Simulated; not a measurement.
The actinium ion Ac71+, configuration [Ar] (the NIST ground configuration).

Method: scalar-relativistic Kohn-Sham, LDA (Slater exchange, VWN5 correlation), spin-polarised, spherical densities, finite nucleus; Fermi nuclear charge, rms radius 5.6697 fm; computed with a radial shooting solver on a logarithmic mesh with Libxc functionals.

Energy parts (hartree):
part                       energy
total                 -19683.3879
kinetic                23645.1821
electron-nucleus      -44985.8836
Hartree                 1869.2551
exchange-correlation    -211.9414

Orbitals (lengths in bohr, moments of r in powers of bohr; <r^-3> diverges for s and p1/2):
orbital  occ.  eigenvalue (hartree)      <r>       <r^4>  <1/r>  <r^-3>
1s          2             -4149.238  0.01434   2.336e-07  115.6       -
2s          2             -940.1181  0.05980  0.00003126  27.44       -
2p          6             -825.3089  0.05509  0.00002712  23.33   41950
3s          2             -368.9858   0.1466   0.0008876  10.82       -
3p          6             -335.9304   0.1473   0.0009596  9.654   11730

The highest occupied level is 3p at -9141.1 eV. For comparison, the ionisation energy in NIST's Atomic Spectra Database is 8970 eV (theoretical). In exact Kohn-Sham theory the highest level is minus the ionisation energy, but local and semilocal functionals leave it too shallow, through self-interaction and a potential that decays too fast; potentials with the right tail come closer.

Beside tabulated values, note that scalar-relativistic runs lack spin-orbit coupling.

Timing: the run behind this took 0.09 s (wall time) on one thread (processor not recorded).
